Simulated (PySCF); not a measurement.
Ionisation energy of Lr⁷⁸⁺ by level of theory

Lr⁷⁸⁺ [Ar] 3d7 [3d3/2^4 3d5/2^3, M_J = 9/2] → Lr⁷⁹⁺ [Ar] 3d6 [3d3/2^4 3d5/2^2, M_J = 4], as a difference of total energies. All numbers are calculated (PySCF 2.14, the two-component X2C-1e Hamiltonian, in an even-tempered Gaussian basis (15 s from 31 bohr⁻², ratio 2.8; 13 p from 41 bohr⁻², ratio 2.8; 8 d from 41 bohr⁻², ratio 2.8; 3 f from 140 bohr⁻², ratio 3)). Correlated levels: [Ne] frozen; the 70 highest virtual spinors dropped. "Screened" scales the spin-orbit matrix elements by Boettger's factors to mimic the two-electron term; Breit and QED terms are absent.

```tsv
method	ionisation energy (eV)
GHF (spin-free)	10647.6
GMP2 (spin-free)	10648.6
GHF (screened spin-orbit)	10526.4
GMP2 (screened spin-orbit)	10526.5
```

Breit and QED terms and the two-electron picture change are absent.

The spin-free rows relax to the high-spin LS determinant and lack the spin-orbit shift.

The labels give the starting determinants; with spin-orbit coupling the two ends relaxed to ⟨J²⟩ = 24.75, ⟨L²⟩ = 16.95, ⟨S²⟩ = 2.58 and ⟨J²⟩ = 20.00, ⟨L²⟩ = 14.24, ⟨S²⟩ = 2.80.

For comparison: 10520 ± 120 eV (theoretical estimate listed by NIST; NIST Atomic Spectra Database, ionization energies).
